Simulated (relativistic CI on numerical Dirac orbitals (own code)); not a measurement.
# Forbidden lines of Ra XLVI

These numbers are calculated, not measured: Dirac-Coulomb-Breit CI, orbitals from a KLI potential per configuration, a model potential for QED, unscaled Slater integrals (own radial code, finite nucleus).

CI space (outside the closed core [Ar] 3d10): 4s²4p⁶4d⁷, 4s²4p⁶4d⁶4f, 4s²4p⁵4d⁸, 4s²4p⁵4d⁷4f, 4s4p⁶4d⁸, 4s4p⁶4d⁷4f, 4s²4p⁶4d⁶5s, 4s²4p⁶4d⁵4f5s, 4s²4p⁶4d⁶5p, 4s²4p⁵4d⁷5s, 4s²4p⁶4d⁶5f, 4p⁶4d⁸4f, 4s²4p⁶4d⁵5s5p, 4s4p⁶4d⁷5s, 4s²4p⁶4d⁶6s, 4p⁶4d⁹, 4p⁵4d¹⁰, 4p⁵4d⁹4f, 4s²4p⁶4d⁵5s², 4s²4p⁶4d⁴4f5s², 4s²4p⁵4d⁵4f5s², 4s4p⁶4d⁵4f5s², 4p⁶4d⁸5s, 4p⁵4d⁹5s, 4p⁵4d⁸4f5s, 4p⁶4d⁷5s², 4p⁶4d⁶4f5s², 4p⁵4d⁸5s², 4p⁵4d⁷4f5s². Double excitations out of closed p, d and f shells are left out; levels of such configurations are missing from the list, as are those of other unlisted configurations, and high levels can miss mixing partners.

| λ vac (Å) | Lower | Upper | Type | A (s⁻¹) | gf | Branching (%) |
| --- | --- | --- | --- | --- | --- | --- |
| 44.775 | 4s²4p⁶4d⁷ ⁴F9/2 [1] | 4s²4p⁶4d⁶4f ⁴H°13/2 [37] | M2 | 8.36e+04 | 3.52e-07 | 14.0 |
| 208.06 | 4s²4p⁶4d⁷ ⁴P5/2 [7] | 4s²4p⁶4d⁷ ²D5/2 [18] | M1 | 4.24e+05 | 1.65e-05 | 31.8 |
| 235.63 | 4s²4p⁶4d⁷ ⁴F7/2 [4] | 4s²4p⁶4d⁷ ²G7/2 [17] | M1 | 3.01e+05 | 2.00e-05 | 29.2 |
| 238.12 | 4s²4p⁶4d⁷ ²F5/2 [11] | 4s²4p⁶4d⁷ ²D5/2 [18] | M1 | 4.02e+05 | 2.05e-05 | 30.1 |
| 247.13 | 4s²4p⁶4d⁷ ⁴F5/2 [13] | 4s²4p⁶4d⁷ ²D3/2 [19] | M1 | 1.63e+06 | 5.98e-05 | 61.4 |
| 253.06 | 4s²4p⁶4d⁷ ⁴F9/2 [5] | 4s²4p⁶4d⁷ ²G7/2 [17] | M1 | 4.12e+05 | 3.17e-05 | 40.0 |
| 257.22 | 4s²4p⁶4d⁷ ⁴P3/2 [14] | 4s²4p⁶4d⁷ ²D3/2 [19] | M1 | 8.44e+05 | 3.35e-05 | 31.7 |
| 261.29 | 4s²4p⁶4d⁷ ⁴F9/2 [5] | 4s²4p⁶4d⁷ ²H9/2 [15] | M1 | 5.84e+05 | 5.98e-05 | 57.3 |
| 267.05 | 4s²4p⁶4d⁷ ⁴F7/2 [4] | 4s²4p⁶4d⁷ ⁴F5/2 [13] | M1 | 1.60e+06 | 1.03e-04 | 83.2 |
| 269.93 | 4s²4p⁶4d⁷ ⁴F9/2 [1] | 4s²4p⁶4d⁷ ⁴F9/2 [5] | M1 | 5.97e+05 | 6.52e-05 | 99.9 |
| 275.30 | 4s²4p⁶4d⁷ ²D5/2 [3] | 4s²4p⁶4d⁷ ²F5/2 [11] | M1 | 2.06e+05 | 1.40e-05 | 82.9 |
| 287.77 | 4s²4p⁶4d⁷ ²H11/2 [9] | 4s²4p⁶4d⁷ ²H9/2 [15] | M1 | 3.48e+05 | 4.31e-05 | 34.1 |
| 288.12 | 4s²4p⁶4d⁷ ⁴P3/2 [6] | 4s²4p⁶4d⁷ ⁴P3/2 [14] | M1 | 7.70e+05 | 3.83e-05 | 49.2 |
| 289.85 | 4s²4p⁶4d⁷ ²P3/2 [2] | 4s²4p⁶4d⁷ ²P1/2 [8] | M1 | 6.95e+05 | 1.75e-05 | 99.9 |
| 293.06 | 4s²4p⁶4d⁷ ⁴F9/2 [1] | 4s²4p⁶4d⁷ ⁴F7/2 [4] | M1 | 9.47e+05 | 9.76e-05 | 92.4 |
| 294.79 | 4s²4p⁶4d⁷ ⁴P5/2 [7] | 4s²4p⁶4d⁷ ⁴P3/2 [14] | M1 | 7.53e+05 | 3.92e-05 | 48.1 |
| 295.75 | 4s²4p⁶4d⁷ ²P3/2 [2] | 4s²4p⁶4d⁷ ⁴P5/2 [7] | M1 | 2.73e+05 | 2.15e-05 | 52.0 |
| 302.78 | 4s²4p⁶4d⁷ ²P3/2 [2] | 4s²4p⁶4d⁷ ⁴P3/2 [6] | M1 | 4.47e+05 | 2.46e-05 | 49.4 |
| 330.50 | 4s²4p⁶4d⁷ ²D5/2 [3] | 4s²4p⁶4d⁷ ⁴P5/2 [7] | M1 | 2.49e+05 | 2.45e-05 | 47.4 |
| 339.31 | 4s²4p⁶4d⁷ ²D5/2 [3] | 4s²4p⁶4d⁷ ⁴P3/2 [6] | M1 | 4.58e+05 | 3.16e-05 | 50.6 |

Terms are leading LS components. Brackets give the number of a level in order of energy, since labels repeat. The list gives strong lines, with weight on those to low levels, among the lowest 400 of 10512 levels, so that lines to higher ones, which can be the strongest, are missing. Levels whose partners in the same complex of configurations lie outside the list can be far off, and so can their lines. Rates are taken at the computed energies, electric ones in the length gauge.

At this charge energies of transitions that change n are usually good to better than 1 %, and those within a shell (Δn = 0) to a few per cent.

LS names give the leading component of a level, which can be under half, so a name can repeat, a term be missing and a line seem to break the LS rules.

Cost: the run behind this took 17 s (wall time) on one thread of Intel Xeon Platinum 8488C (Sapphire Rapids). The host was shared, so the time is rough.
